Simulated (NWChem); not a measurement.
Everything below was run with NWChem. System: C$_{2}$H$_{5}$S, charge 0, spin multiplicity 2, at a geometry optimised with UPBE/def2-SVP. The structure started from a generated list of species. Its SCF solution wasn't tested for a lower state. Level: evGW0@UPBE/def2-TZVP, RI basis def2-tzvp-rifit, 6 cycles.

Job file:

```
start mol
memory heap 200 mb stack 700 mb global 1700 mb
geometry units angstroms nocenter noautoz noautosym
  C     -1.580551     0.529626     0.345927
  C     -0.517775    -0.462035     0.566126
  S      1.007142    -0.090329    -0.487377
  H     -1.646821     1.429238     0.977977
  H     -2.169476     0.512211    -0.583903
  H     -0.796354    -1.477509     0.216503
  H     -0.190370    -0.536058     1.621378
  H      1.278702     1.111833     0.093756
end
basis spherical
  * library def2-tzvp
end
basis "ri basis" bse spherical
  * library def2-tzvp-rifit
end
dft
  xc xpbe96 cpbe96
  odft
  mult 2
  iterations 100
  direct
  tolerances tight
end
task dft energy
gw
  evgw0 6
  states alpha occ -1 vir -1
  states beta occ -1 vir -1
end
task dft gw
```

NWChem printed:

```
             Northwest Computational Chemistry Package (NWChem) 7.3.0
             --------------------------------------------------------

                                NWChem Input Module
                                -------------------

 Scaling coordinates for geometry "geometry" by  1.889725989
 (inverse scale =  0.529177249)

                             Geometry "geometry" -> ""
                             -------------------------

 Output coordinates in angstroms (scale by  1.889725989 to convert to a.u.)

  No.       Tag          Charge          X              Y              Z
 ---- ---------------- ---------- -------------- -------------- --------------
    1 C                    6.0000    -1.58055100     0.52962600     0.34592700
    2 C                    6.0000    -0.51777500    -0.46203500     0.56612600
    3 S                   16.0000     1.00714200    -0.09032900    -0.48737700
    4 H                    1.0000    -1.64682100     1.42923800     0.97797700
    5 H                    1.0000    -2.16947600     0.51221100    -0.58390300
    6 H                    1.0000    -0.79635400    -1.47750900     0.21650300
    7 H                    1.0000    -0.19037000    -0.53605800     1.62137800
    8 H                    1.0000     1.27870200     1.11183300     0.09375600

 Effective nuclear repulsion energy (a.u.)      98.0322458578

            Nuclear Dipole moment (a.u.)
            ----------------------------
        X                 Y               Z
 ---------------- ---------------- ----------------
    -0.0000056692    -0.0000056692    -0.0000056692


 Summary of "ao basis" -> "" (spherical)
 ------------------------------------------------------------------------------
       Tag                 Description            Shells   Functions and Types
 ---------------- ------------------------------  ------  ---------------------
 *                         def2-tzvp                  on all atoms

 new library libraries.bse/

 Summary of "ri basis" -> "" (spherical)
 ------------------------------------------------------------------------------
       Tag                 Description            Shells   Functions and Types
 ---------------- ------------------------------  ------  ---------------------
 *                      def2-tzvp-rifit               on all atoms

  pbe96 is a nonlocal functional; adding pw91lda local functional.

                                 NWChem DFT Module
                                 -----------------

 Summary of "ao basis" -> "ao basis" (spherical)
 ------------------------------------------------------------------------------
       Tag                 Description            Shells   Functions and Types
 ---------------- ------------------------------  ------  ---------------------
 C                         def2-tzvp                11       31   5s3p2d1f
 S                         def2-tzvp                13       37   5s5p2d1f
 H                         def2-tzvp                 4        6   3s1p

 Summary of "ao basis" -> "ao basis" (spherical)
 ------------------------------------------------------------------------------
       Tag                 Description            Shells   Functions and Types
 ---------------- ------------------------------  ------  ---------------------
 C                         def2-tzvp                11       31   5s3p2d1f
 S                         def2-tzvp                13       37   5s5p2d1f
 H                         def2-tzvp                 4        6   3s1p
[...]
@GW       126        263.185           0.000
@GW       127        528.556           0.000
@GW       128        617.027           0.000
@GW       129        623.110           0.000

                   Beta Orbitals
          State     Energy (eV)     Error (eV)
          -----------------------------------
@GW         1      -2471.421           0.000
@GW         2       -291.240           0.000
@GW         3       -289.983           0.000
@GW         4       -230.571           0.000
@GW         5       -168.828           0.000
@GW         6       -168.779           0.000
@GW         7       -168.442           0.000
@GW         8        -23.671           0.000
@GW         9        -20.593           0.000
@GW        10        -18.715           0.000
@GW        11        -15.639           0.000
@GW        12        -13.952           0.000
@GW        13        -13.395           0.000
@GW        14        -12.814           0.000
@GW        15        -11.694           0.000
@GW        16         -8.947           0.000
@GW        17          0.001           0.000
@GW        18          2.507           0.000
@GW        19          3.606           0.000
@GW        20          4.000           0.000
@GW        21          4.371           0.000
@GW        22          4.459           0.000
@GW        23          5.739           0.000
@GW        24          7.032           0.000
@GW        25          7.179           0.000
@GW        26          7.821           0.000
@GW        27          8.231           0.000
@GW        28          8.827           0.000
@GW        29          9.370           0.000
@GW        30          9.602           0.000
@GW        31         10.647           0.000
@GW        32         10.356           0.000
@GW        33         10.968           0.000
@GW        34         12.752           0.000
@GW        35         12.792           0.000
@GW        36         13.481           0.000
@GW        37         13.519           0.000
@GW        38         14.044           0.000
@GW        39         14.208           0.000
@GW        40         14.877           0.000
@GW        41         15.610           0.000
@GW        42         16.379           0.000
@GW        43         17.328           0.000
@GW        44         17.885           0.000
@GW        45         20.468           0.000
@GW        46         21.999           0.000
@GW        47         24.313           0.000
@GW        48         24.799           0.000
@GW        49         25.983           0.000
@GW        50         27.218           0.000
@GW        51         28.334           0.000
@GW        52         30.582           0.000
@GW        53         31.322           0.000
@GW        54         31.578           0.000
@GW        55         33.338           0.000
@GW        56         34.174           0.000
@GW        57         42.093           0.000
@GW        58         43.413           0.000
@GW        59         42.299           0.000
@GW        60         45.167           0.000
@GW        61         45.562           0.000
@GW        62         46.753           0.000
@GW        63         46.740           0.000
@GW        64         46.450           0.000
@GW        65         46.657           0.000
@GW        66         47.204           0.000
@GW        67         48.045           0.000
@GW        68         49.909           0.000
@GW        69         50.123           0.000
@GW        70         50.113           0.000
@GW        71         51.814           0.000
@GW        72         52.780           0.000
@GW        73         52.952           0.000
@GW        74         52.938           0.000
@GW        75         54.525           0.000
@GW        76         54.670           0.000
@GW        77         54.874           0.000
@GW        78         55.461           0.000
@GW        79         55.519           0.000
@GW        80         56.674           0.000
@GW        81         58.880           0.000
@GW        82         62.827           0.000
@GW        83         63.657           0.000
@GW        84         64.636           0.000
@GW        85         64.824           0.000
@GW        86         65.126           0.000
@GW        87         66.246           0.000
@GW        88         68.303           0.000
@GW        89         70.928           0.000
@GW        90         72.437           0.000
@GW        91         74.382           0.000
@GW        92         74.394           0.000
@GW        93         76.287           0.000
@GW        94         78.152           0.000
@GW        95         79.263           0.000
@GW        96         80.128           0.000
@GW        97         79.776           0.000
@GW        98         82.133           0.000
@GW        99         84.950           0.000
@GW       100         86.902           0.000
@GW       101         86.258           0.000
@GW       102         87.471           0.000
@GW       103         89.126           0.000
@GW       104         91.311           0.000
@GW       105         92.882           0.000
@GW       106         94.119           0.000
@GW       107         94.809           0.000
@GW       108         94.859           0.000
@GW       109         96.932           0.000
@GW       110         98.240           0.000
@GW       111        100.671           0.000
@GW       112        102.276           0.000
@GW       113        104.638           0.000
@GW       114        106.745           0.000
@GW       115        107.232           0.000
@GW       116        113.265           0.000
@GW       117        115.621           0.000
@GW       118        119.110           0.000
@GW       119        121.049           0.000
@GW       120        126.974           0.000
@GW       121        128.040           0.000
@GW       122        130.239           0.000
@GW       123        136.592           0.000
@GW       124        252.836           0.000
@GW       125        255.045           0.000
@GW       126        263.402           0.000
@GW       127        528.636           0.000
@GW       128        617.296           0.000
@GW       129        623.144           0.000

     GW Timing Statistics
   ------------------------
   Init.   :          0.0s
     ERIs  :          1.7s
     Distr.:          0.2s
     Vxc   :          1.0s
   Sigma_x :          0.0s
   RPA     :         10.2s
   Wmn     :         15.8s
   Sigma_c :         14.3s
   GW total:         43.5s

 Task  times  cpu:       43.5s     wall:       43.5s

 Total times  cpu:       67.9s     wall:       67.9s
```
